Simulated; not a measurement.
Geometry optimisation, DFT PBE-D3(BJ), scalar-relativistic, plane waves, PAW.

Input:

```yaml
crystal:
  lattice:
    - [7.67918, 0.0, 0.0]
    - [3.83959, 6.650365, 0.0]
    - [0.0, 0.0, 19.128765]
  atoms:
    - { symbol: H, position: [0.1666667, 0.1666667, 0.0522773] }
    - { symbol: H, position: [0.6666667, 0.1666667, 0.0522773] }
    - { symbol: H, position: [0.1666667, 0.6666667, 0.0522773] }
    - { symbol: H, position: [0.6666667, 0.6666667, 0.0522773] }
    - { symbol: Si, position: [0.1666667, 0.1666667, 0.1306932] }
    - { symbol: Si, position: [0.6666667, 0.1666667, 0.1306932] }
    - { symbol: Si, position: [0.1666667, 0.6666667, 0.1306932] }
    - { symbol: Si, position: [0.6666667, 0.6666667, 0.1306932] }
    - { symbol: Si, position: [-0.1666667, 0.3333333, 0.1716657] }
    - { symbol: Si, position: [0.3333333, 0.3333333, 0.1716657] }
    - { symbol: Si, position: [-0.1666667, 0.8333333, 0.1716657] }
    - { symbol: Si, position: [0.3333333, 0.8333333, 0.1716657] }
    - { symbol: Si, position: [-0.1666667, 0.3333333, 0.2945832] }
    - { symbol: Si, position: [0.3333333, 0.3333333, 0.2945832] }
    - { symbol: Si, position: [-0.1666667, 0.8333333, 0.2945832] }
    - { symbol: Si, position: [0.3333333, 0.8333333, 0.2945832] }
    - { symbol: Si, position: [0.0, 0.0, 0.3355556] }
    - { symbol: Si, position: [0.5, 0.0, 0.3355556] }
    - { symbol: Si, position: [0.0, 0.5, 0.3355556] }
    - { symbol: Si, position: [0.5, 0.5, 0.3355556] }
    - { symbol: F, position: [0.5, 0.0, 0.4249498] }
    - { symbol: F, position: [0.0, 0.5, 0.4249498] }
    - { symbol: F, position: [0.5, 0.5, 0.4249498] }
    - { symbol: Si, position: [0.5118899, -0.0206779, 0.5138212], spin: 1.0 }
magnetization:
  spin_polarized: true
basis:
  ecutwfc: 420.0
kpoints:
  mp_grid: { grid: [2, 2, 1] }
hamiltonian:
  xc: pbe
  dispersion: d3bj
  pseudopotentials: { kind: paw, paw: { folder: soft_1 } }
scf:
  occupations: { method: gaussian, width: 0.05 }
  lower_state_search: "off"
relax:
  f_tol: 0.03
  max_steps: 60
  adjacent_minimum: "off"
  constraints: [{ sites: [0, 1, 2, 3, 4, 5, 6, 7] }]
```

Launched with:

```bash
$ dft run input.yaml --threads 2 --pin off --max-ram 5120MiB --backend cpu --events-out ev --progress --plain --runs-dir out
```

Q: Where does it end, and by what steps?

A: It converged. Limits of this set-up: coarse k mesh, thin slab, slab without dipole correction. After 27 steps the energy has fallen by 3.068 eV; Si24 moved furthest, 3.21 Å. Parted: F21–Si24 (1.71 → 3.05 Å). Joined: Si15–Si24 (4.71 → 2.48 Å), Si17–Si24 (5.13 → 2.26 Å).

```
step  energy less start (eV)  largest force component (eV/Å)  accepted
   0                  0.0000                           2.489       yes
   1                 -0.5282                           1.694       yes
   2                 -0.6906                           0.693       yes
   3                 -0.7538                           0.682       yes
   4                 -0.8012                           0.556       yes
   5                 -0.8548                           0.450       yes
   6                 -0.9337                           0.472       yes
   7                 -1.0632                           0.575       yes
   8                 -1.2052                           0.626       yes
   9                 -1.4082                           0.773       yes
  10                 -1.6505                           0.822       yes
  11                 -1.8931                           0.940       yes
  12                 -2.1274                           0.875       yes
  13                 -2.3219                           0.758       yes
  14                 -2.4818                           0.584       yes
  15                 -2.5938                           0.343       yes
  16                 -2.6752                           0.273       yes
  17                 -2.7464                           0.139       yes
  18                 -2.7902                           0.187       yes
  19                 -2.8333                           0.203       yes
  20                 -2.8521                           0.900       yes
  21                 -2.9135                           0.499       yes
  22                 -2.9816                           0.334       yes
  23                 -3.0492                           0.191       yes
  24                 -3.0551                           0.207       yes
  25                 -3.0647                           0.108       yes
  26                 -3.0657                           0.043       yes
  27                 -3.0675                           0.019       yes
```

```xyz
24
Lattice="7.6792 0.0000 0.0000 3.8396 6.6504 0.0000 0.0000 0.0000 19.1288" Properties=species:S:1:pos:R:3
H 1.920 1.108 1.000
H 5.759 1.108 1.000
H 3.840 4.434 1.000
H 7.679 4.434 1.000
Si 1.920 1.108 2.500
Si 5.759 1.108 2.500
Si 3.840 4.434 2.500
Si 7.679 4.434 2.500
Si -0.007 2.223 3.215
Si 3.839 2.217 3.240
Si 1.925 5.545 3.325
Si 5.761 5.533 3.214
Si -0.053 2.206 5.534
Si 3.797 2.191 5.578
Si 1.862 5.509 5.727
Si 5.725 5.498 5.534
Si 0.081 0.045 6.361
Si 3.732 -0.015 6.345
Si 1.855 3.238 6.345
Si 5.711 3.295 6.323
F 3.500 0.035 7.964
F 1.783 3.015 7.964
F 5.739 3.312 7.952
Si 6.458 -0.706 8.052
```

Time of the run: 9.1 min on 2 threads of Arm Neoverse V1, with other jobs on the host, peak memory 1.5 GiB.
